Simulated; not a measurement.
One change: `CCCCl` becomes `[SiH3][AlH][CH2]CCl`.

PBE0-D4/def2-TZVP geometries, multiplicity 1. Each molecule was computed in one conformer, which needn't be the lowest.

```json
{"property": "HOMO–LUMO gap (PBE/def2-TZVPP) / eV", "`CCCCl`": "6.74"}
{"property": "LUMO energy (PBE0/def2-TZVPP) / eV", "`CCCCl`": "0.96"}
{"property": "HOMO–LUMO gap (ωB97M-V/def2-TZVPP) / eV", "`CCCCl`": "13.17"}
{"property": "HOMO energy (PBE0/def2-TZVPP) / eV", "`CCCCl`": "-8.26"}
{"property": "HOMO energy (PBE/def2-TZVPP) / eV", "`CCCCl`": "-6.84"}
{"property": "HOMO–LUMO gap (B3LYP/def2-TZVPP) / eV", "`CCCCl`": "8.65"}
```

Q: Give the same properties after the change, and the shifts. (An estimate is asked.)

A: Computed: 
| property | `[SiH3][AlH][CH2]CCl` | shift |
| --- | --- | --- |
| HOMO–LUMO gap (PBE/def2-TZVPP) / eV | 3.62 | -3.12 |
| LUMO energy (PBE0/def2-TZVPP) / eV | -2.06 | -3.02 |
| HOMO–LUMO gap (ωB97M-V/def2-TZVPP) / eV | 9.14 | -4.03 |
| HOMO energy (PBE0/def2-TZVPP) / eV | -7.56 | 0.70 |
| HOMO energy (PBE/def2-TZVPP) / eV | -6.43 | 0.41 |
| HOMO–LUMO gap (B3LYP/def2-TZVPP) / eV | 5.10 | -3.55 |

With PBE0 the HOMO rises by 0.70 eV and the LUMO falls by 3.02 eV, so the gap narrows by about 3.72 eV. PBE moves the HOMO by 0.41 eV and ωB97M-V by 1.01 eV.

B3LYP here is the variant with VWN-RPA as its local correlation; programs differ in this.

Positive LUMOs are unbound, so they and the gaps depend on the basis.

Wall-clock times of runs on species here (11 to 13 atoms): PBE0-D4/def2-TZVPP single point (2 runs), 4.2 to 4.9 s each on 2 to 4 threads; B97M-V/def2-TZVPP single point, 14 s on 2 threads; PBE0-D4/def2-TZVP relaxation (2 runs), 25 to 36 s each on 2 to 4 threads; PBE0-D4/def2-TZVP vibrational analysis, 3.3 min on 2 threads. The processor was Arm Neoverse V1. The hosts were shared, and the program was a development build.
